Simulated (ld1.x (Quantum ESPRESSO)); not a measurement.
**Transferability test, TM potential for Bk (Z = 97)**

Bk, norm-conserving Troullier–Martins (Kleinman–Bylander form), made with ld1.x (Quantum ESPRESSO) 7.5 (PBE, scalar-relativistic). Core [Rn], reference 5f8 6d1 7s2 7p0. Waves: 7p (bound, empty): rc 3.35 bohr; 6d (bound): rc 3.05 bohr; 5f (bound): rc 1.45 bohr; 7s (bound): rc 2.50 bohr. Local part: the s channel. Core correction: a·sin(br)/r model core inside 1.15 bohr.

Energies are relative to the spin-unpolarised reference configuration 5f8 6d1 7s2 7p0; without spin polarisation the order of configurations can differ from experiment. The frozen-core shift is the all-electron ΔE with the core orbitals held at their reference shape minus the fully relaxed ΔE.

(1) Give the all-electron excitation energy and the error of the potential for: 5f9 6d0 7s2 7p0; 5f9 6d0 7s1 7p0; 5f9 6d0 7s0 7p0; 5f9 6d0.5 7s1.5 7p0; 5f9 6d1 7s1 7p0; 5f8 6d0 7s2 7p0; 5f8 6d0 7s0 7p0.

## Answers

(1)

```
valence configuration  charge  ΔE all-electron (eV)  error AE − PS (meV)  frozen-core shift (meV)
      5f9 6d0 7s2 7p0       0                -4.216                 -691                     +348
      5f9 6d0 7s1 7p0      +1                 2.308                 -750                     +323
      5f9 6d0 7s0 7p0      +2                14.487                 -795                     +278
  5f9 6d0.5 7s1.5 7p0       0                -2.695                 -749                     +367
      5f9 6d1 7s1 7p0       0                -1.172                 -808                     +386
      5f8 6d0 7s2 7p0      +1                 5.114                  -20                      +29
      5f8 6d0 7s0 7p0      +3                39.089                 -297                      n/a
```

These tests converged, but a pseudo level misses the all-electron one widely, so the file describes the atom poorly there or has found another state: 5f9 6d0 7s2 7p0: 5f by 1.3 eV; 5f9 6d0.5 7s1.5 7p0: 5f by 1.3 eV; 5f9 6d1 7s1 7p0: 5f by 1.3 eV.

Time and hardware: the calculation behind this took 4.8 s (wall time) on one thread (processor not recorded).
